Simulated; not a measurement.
Reactions of C4H2F2Ge, SMILES `C#[C][Ge]([F])([F])[C]#C`.

Calculated with an electronic-structure code (gas phase, PBE0-D4/def2-TZVP geometries, no zero-point term in ΔE). CBS: MP2 limit from def2 TZ/QZ plus the TZ coupled-cluster correction, frozen cores. This one scheme is used for every species, atoms too. For atomizations the MP2-based limit and the directly extrapolated one differ by several kJ/mol either way, and by 10 to 25 for some Ge, Se and Sn compounds, so smaller differences from it don't rank the levels. DFT in def2-TZVPP. B3LYP here is the variant with VWN-RPA as its local correlation; programs differ in this. Open shells (•) are unrestricted, without spin–orbit coupling. Spin–orbit coupling would lower the free atoms: a little for C, F; clearly for Ge. Bonds to Ge are less sure, by a few kJ/mol each and by 10 to 20 or more in all where they break to atoms, as the def2 sets lack core-valence functions. Scalar relativity is left out up to krypton. One conformer a species, not always the lowest.

```csv
reaction,HF/CBS(def2) (kJ/mol),PBE0-D4 (kJ/mol),B3LYP-D4 (kJ/mol),CCSD(T)/CBS(def2) (kJ/mol)
`C#[C][Ge]([F])([F])[C]#C` + `CC(N)=O` → `C#CNC(C)=O` + `C#[C][GeH]([F])[F]`,83,69,71,85
`C#[C][Ge]([F])([F])[C]#C` + H–F → `C#[C][Ge]([F])([F])[F]` + acetylene,-66,-42,-49,-41
`C#[C][Ge]([F])([F])[C]#C` + `OCS` → `C#CSCO` + `C#[C][GeH]([F])[F]`,46,22,24,38
`C#[C][Ge]([F])([F])[C]#C` → `[F][Ge][F]` + `C#CC#C`,75,46,20,63
`C#[C][Ge]([F])([F])[C]#C` + HCl → `C#[C][Ge]([F])([F])[Cl]` + acetylene,-59,-55,-55,-50
`C#[C][Ge]([F])([F])[C]#C` → 4 C• + 2 F• + Ge• + 2 H•,2861,4050,4011,4051
`C#[C][Ge]([F])([F])[C]#C` + `C[SiH2]SS` → `C#CSS[SiH2]C` + `C#[C][GeH]([F])[F]`,62,37,38,51
`C#[C][Ge]([F])([F])[C]#C` + CH₄ → `C#[C][Ge]([CH3])([F])[F]` + acetylene,17,11,13,11
`C#[C][Ge]([F])([F])[C]#C` + `NC[SiH3]` → `C#C[SiH2]CN` + `C#[C][GeH]([F])[F]`,-24,-29,-29,-27
`C#[C][Ge]([F])([F])[C]#C` + CH₃OH → `C#[C][Ge]([F])([F])[O]C` + acetylene,-36,-25,-32,-31
```

Largest T1 diagnostic: 0.015, for `[F][Ge][F]`.

Wall times of runs on species here (2 to 12 atoms): PBE0-D4/def2-TZVPP single point (21 runs), 0.15 to 20 s each on 2 to 4 threads, plus one NVIDIA H100 GPU for 2 of the runs; PBE0-D4/def2-TZVP vibrational analysis (18 runs), 1.2 s to 3.6 min each on 2 to 4 threads, plus one NVIDIA H100 GPU for one of the runs. They ran on various AMD EPYC, Arm Neoverse and Intel Xeon processors (where recorded). Some hosts and some GPUs were shared, so the times are rough. The program was a development build.
